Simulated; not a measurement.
Computed with an electronic-structure code on PBE0-D4/def2-TZVP structures; ΔE is electronic, products minus reactants. CBS: MP2 limit from def2 TZ/QZ plus the TZ coupled-cluster correction, frozen cores. DFT in def2-TZVPP. B3LYP here is the variant with VWN-RPA as its local correlation; programs differ in this. HSE06 is defined as in plane-wave codes. Elements past krypton have def2 core potentials. For Hf, Se outer-core shells are correlated without core-valence functions, which leaves a few kJ/mol of doubt a bond. Scalar relativity is left out up to krypton. One conformer a species, not always the lowest.

Consider the ligand exchange at the Hf–N bond: `CC(C)(C)[NH][Hf]([F])([F])[F]` + H₂Se → `[F][Hf]([F])([F])[SeH]` + `CC(C)(C)N`.

```csv
level,ΔE (kJ/mol),difference from CCSD(T)/CBS
LDA (SPW92),-16.4,2.7
B3LYP-D4,-18.2,0.9
r2SCAN0-D4,-24.9,-5.8
HSE06-D4,-25.4,-6.3
PBE,-28.7,-9.6
HSE06,-30.6,-11.5
BHLYP,-27.7,-8.6
HF/def2-TZVPP,-35.3,-16.2
SCS-MP2/def2-QZVPP,-17.8,1.3
HF/CBS(def2),-36.8,-17.7
CCSD(T)/CBS,-19.1,0
```

Largest T1 diagnostic among the species: 0.015.

The D4 term adds +9.0 kJ/mol with B3LYP and +5.4 kJ/mol with PBE0; it sums over pairs of atoms, weighted by their polarisabilities, and B3LYP, whose exchange is more repulsive, gets the larger term. Leaving LDA and LC-ωPBE aside and taking each functional with its dispersion term where it has one, the values, not all of them listed here, spread over 10.0 kJ/mol, from HSE06-D4 to CAM-B3LYP-D4. LDA lies +12.3 kJ/mol from PBE without D4. At CCSD(T), def2-SVP lies +21.7 kJ/mol from the extrapolated value and def2-TZVPP +5.1 kJ/mol.

CCSD(T)/CBS has its own doubt, a few kJ/mol and more with outer-core shells, so smaller differences from it don't rank the levels.

Wall-clock times of runs on species here (3 to 19 atoms): LC-wPBE/def2-TZVPP single point (3 runs), 0.72 to 2.7 s each on 2 to 4 threads, plus one NVIDIA H100 GPU for one of the runs; CCSD(T)/def2-TZVPP single point (4 runs), 1.4 s to 10 min each on 2 to 4 threads, plus one NVIDIA H100 GPU for one of the runs. They ran on AMD EPYC 7R13 or Arm Neoverse V2 (where recorded). Some hosts and some GPUs were shared, so the times are rough. The program was a development build.
